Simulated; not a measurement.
C$_{2}$H$_{10}$BNSi, SMILES `CNB[SiH2]C`, one more setting.

```yaml
crystal:
  periodic: [false, false, false]
  atoms:
    - {symbol: C, position_ang: [-1.729840, 1.413667, 1.430068]}
    - {symbol: N, position_ang: [-0.783425, 0.680155, 0.618484]}
    - {symbol: B, position_ang: [-0.307108, -0.601276, 0.842846]}
    - {symbol: Si, position_ang: [1.015324, -1.432534, -0.430095]}
    - {symbol: C, position_ang: [1.472930, -0.284792, -1.854042]}
    - {symbol: H, position_ang: [-2.023301, 0.794455, 2.276947]}
    - {symbol: H, position_ang: [-1.292611, 2.340866, 1.812935]}
    - {symbol: H, position_ang: [-2.628146, 1.671368, 0.860734]}
    - {symbol: H, position_ang: [-0.463362, 1.196346, -0.187914]}
    - {symbol: H, position_ang: [-0.717467, -1.173962, 1.816486]}
    - {symbol: H, position_ang: [2.264647, -1.816857, 0.295004]}
    - {symbol: H, position_ang: [0.463134, -2.700839, -0.996593]}
    - {symbol: H, position_ang: [1.926969, 0.638555, -1.483827]}
    - {symbol: H, position_ang: [2.189626, -0.757627, -2.528874]}
    - {symbol: H, position_ang: [0.590830, -0.018326, -2.442859]}
basis:
  gaussian: {orbitals: def2-TZVPP, final_grid: {core_spheres: 20, valence_spheres: 16, degree: 47}}
hamiltonian: {xc: {name: wB97}}
scf: {lower_state_search: full}
```

```sh
$ dft run in.yaml --threads 4 --pin off --events-out ev --progress --plain --max-ram 10444MiB
```

It prints (some lines left out):

```
Functional definition: wB97
1562 factors; their error is unknown
548 factors; integrals over basis functions are off by at most 2.7e-5 eV
mean field evaluation 1: about -12277.6626 eV, gradient 4.9e1 eV
mean field evaluation 2: about -12279.4772 eV, gradient 4.1e1 eV
mean field evaluation 4: about -12282.8948 eV, gradient 2.1e0 eV
mean field evaluation 8: about -12282.9043 eV, gradient 9.8e-2 eV
mean field evaluation 16: about -12282.8628 eV, gradient 1.0e-4 eV
mean field -12282.86278025 eV, -451.3868815509 hartree, gradient 8.9e-6 eV, S^2 0.000000; 0 other end points of the search recorded, 0 dependent functions left out
reference -12282.86276622 eV, -451.3868810353 hartree; 24, 24 occupied and 282, 282 virtual orbitals, 1562 factors
Total energy: -12282.86276622 eV, -451.3868810353 hartree
```

It took 4.1 s on 4 threads of an INTEL XEON PLATINUM 8581C on a shared host, with 0.69 GiB of host memory at the peak.

Hardware used for the timed run behind this: 4 threads of Intel Xeon Platinum 8581C. The machine was shared with other jobs. The program was a development build.
